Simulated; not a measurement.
The numbers below are computed, except where a source is named.
Sg XV, configuration [Hg] 5f6 6p5.75 6f0.25 (fractional occupations, a model configuration).

Level of theory: scalar-relativistic Kohn-Sham, SCAN, spin-polarised, spherical densities, finite nucleus; open shells are filled with parallel spins first (spin-orbit coupling, left out, can overturn this in heavy ions); meta-GGA in the generalised Kohn-Sham scheme; Fermi nuclear charge, rms radius 5.97 fm (estimated from 0.836 A^(1/3) + 0.57 fm) (a radial shooting solver on a logarithmic mesh with Libxc functionals).

Energy parts (eV):
part                       energy
total                 -1099218.74
kinetic                1393311.30
electron-nucleus      -2847275.23
Hartree                 371148.78
exchange-correlation    -16403.59

Orbitals (lengths in bohr, moments of r in powers of bohr; r(max) is where P^2 peaks; r(90%) holds 90 % of the orbital's charge):
| orbital | occ. | eigenvalue (eV) | r(max) | r(90%) | <1/r> |
|---|---|---|---|---|---|
| 1s up | 1 | -166159.4 | 0.006074 | 0.0205 | 163.2 |
| 1s down | 1 | -166159.4 | 0.006074 | 0.0205 | 163.2 |
| 2s up | 1 | -33220.15 | 0.03811 | 0.0718 | 38.59 |
| 2s down | 1 | -33220.00 | 0.03811 | 0.0718 | 38.59 |
| 2p up | 3 | -25953.56 | 0.03432 | 0.0734 | 29.10 |
| 2p down | 3 | -25953.40 | 0.03432 | 0.0734 | 29.10 |
| 3s up | 1 | -9000.854 | 0.1093 | 0.174 | 13.94 |
| 3s down | 1 | -8999.500 | 0.1093 | 0.174 | 13.95 |
| 3p up | 3 | -7039.249 | 0.1160 | 0.189 | 11.36 |
| 3p down | 3 | -7037.611 | 0.1160 | 0.189 | 11.36 |
| 3d up | 5 | -5700.505 | 0.09584 | 0.179 | 10.31 |
| 3d down | 5 | -5698.952 | 0.09583 | 0.179 | 10.31 |
| 4s up | 1 | -2708.627 | 0.2422 | 0.361 | 6.111 |
| 4s down | 1 | -2707.504 | 0.2423 | 0.361 | 6.109 |
| 4p up | 3 | -2069.943 | 0.2661 | 0.402 | 5.128 |
| 4p down | 3 | -2068.937 | 0.2662 | 0.402 | 5.128 |
| 4d up | 5 | -1557.273 | 0.2686 | 0.424 | 4.607 |
| 4d down | 5 | -1555.988 | 0.2687 | 0.424 | 4.607 |
| 4f up | 7 | -1062.252 | 0.2280 | 0.420 | 4.259 |
| 4f down | 7 | -1060.235 | 0.2281 | 0.420 | 4.260 |
| 5s up | 1 | -877.6382 | 0.4865 | 0.705 | 2.876 |
| 5s down | 1 | -871.4833 | 0.4857 | 0.704 | 2.886 |
| 5p up | 3 | -666.2831 | 0.5485 | 0.803 | 2.430 |
| 5p down | 3 | -659.1396 | 0.5468 | 0.804 | 2.434 |
| 5d up | 5 | -479.3772 | 0.6007 | 0.910 | 2.105 |
| 5d down | 5 | -472.1682 | 0.5991 | 0.915 | 2.102 |
| 5f up | 6 | -301.9145 | 0.6632 | 1.09 | 1.743 |
| 6s up | 1 | -339.8518 | 0.9429 | 1.35 | 1.410 |
| 6s down | 1 | -338.0918 | 0.9444 | 1.36 | 1.398 |
| 6p up | 3 | -272.2894 | 1.087 | 1.56 | 1.182 |
| 6p down | 2.75 | -270.2517 | 1.088 | 1.56 | 1.185 |
| 6f up | 0.25 | -149.3495 | 1.520 | 2.25 | 0.8238 |

The highest occupied level is 6f up at -149.35 eV. The density falls to 0.001 e/bohr^3 at r = 2.44 bohr. Summed over all electrons, <r^2> = 25.09 bohr^2, which gives a Langevin (diamagnetic) susceptibility term of -19.9 x 10^-6 cm^3/mol.

Empty levels of this run are not shown, since the potential may be unsettled where no density lies.

The calculation behind this took 0.47 s (wall time) on one thread (processor not recorded).
